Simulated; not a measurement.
Results of a calculation; reference values are marked as such.
Species: Te2+. Configuration: [Kr] 4d10 5s2 5p1 6s1 (not the ground configuration).

Code: a radial shooting solver on a logarithmic mesh with Libxc functionals. Model: scalar-relativistic Kohn-Sham, PBE, spin-polarised, spherical densities, finite nucleus; open shells are filled with parallel spins first (spin-orbit coupling, left out, can overturn this in heavy ions); Fermi nuclear charge, rms radius 4.7423 fm.

Energy parts (hartree):
total: -6792.82129
kinetic: 7116.87093
electron-nucleus: -16388.67929
Hartree: 2653.77150
exchange-correlation: -174.78443

Orbitals (lengths in bohr, moments of r in powers of bohr; r(max) is where P^2 peaks):
orbital,occ.,eigenvalue (hartree),r(max)
1s up,1,-1163.167,0.01794
1s down,1,-1163.166,0.01794
2s up,1,-179.1275,0.1014
2s down,1,-179.1268,0.1014
2p up,3,-160.8991,0.08123
2p down,3,-160.8978,0.08123
3s up,1,-36.35743,0.2926
3s down,1,-36.35589,0.2926
3p up,3,-30.43111,0.2863
3p down,3,-30.42939,0.2863
3d up,5,-21.46936,0.2379
3d down,5,-21.46776,0.2379
4s up,1,-6.92214,0.7009
4s down,1,-6.91837,0.7010
4p up,3,-5.08526,0.7378
4p down,3,-5.08103,0.7379
4d up,5,-2.40819,0.8103
4d down,5,-2.40048,0.8101
5s up,1,-1.34552,1.736
5s down,1,-1.30490,1.726
5p up,1,-0.94675,1.999
5p down,0,-0.90323,1.991
6s up,1,-0.46476,4.119

The highest occupied level is 6s up at -12.647 eV. The configuration is held as typed, so some empty levels lie below it. Summed over all electrons, <r^2> = 54.17 bohr^2, which gives a Langevin (diamagnetic) susceptibility term of -42.9 x 10^-6 cm^3/mol. Spin moment in Bohr magnetons: 2. The electron density at the nucleus is 2.35e+05 e/bohr^3 (large components only). The spin density at the nucleus is 14.11 e/bohr^3 (1s -0.10, 2s 0.07, 3s 0.03, 4s 0.05, 5s -1.29, 6s 15.35).

The run behind this took 0.17 s (wall time) on one thread (processor not recorded).
